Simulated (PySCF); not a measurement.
# How the electrostatic solvation energy scales with the dielectric constant

System: Si(NHMe)(OH)3 (CH7NO3Si, SMILES CN[Si](O)(O)O), singlet, geometry from GFN2-xTB. Level: PySCF with M062X/6-31G. Sums are taken with unrounded values, so a last digit can differ.

IEF-PCM at a fixed geometry gives E(solvent) - E(gas) = -15.94 kcal/mol in water (ε = 78.3553). Other solvents: dimethylsulfoxide (ε = 46.826), methanol (ε = 32.613), dichloromethane (ε = 8.93).

### Question
Estimate the other solvents by scaling with f(ε) = (ε - 1)/(2ε + 1) (Onsager, for a dipole).

### Answer
f = 0.4905 for water; each estimate is -15.94 × f(ε)/0.4905.
| solvent | f(ε) | estimate (kcal/mol) | IEF-PCM run (kcal/mol) |
|---|---|---|---|
| dimethylsulfoxide | 0.4842 | -15.73 | -15.71 |
| methanol | 0.4774 | -15.51 | -15.47 |
| dichloromethane | 0.4205 | -13.66 | -13.47 |
The scaling leaves out higher multipoles, the cavity's shape and the solute's polarisation. Cavity and dispersion terms are in neither column.
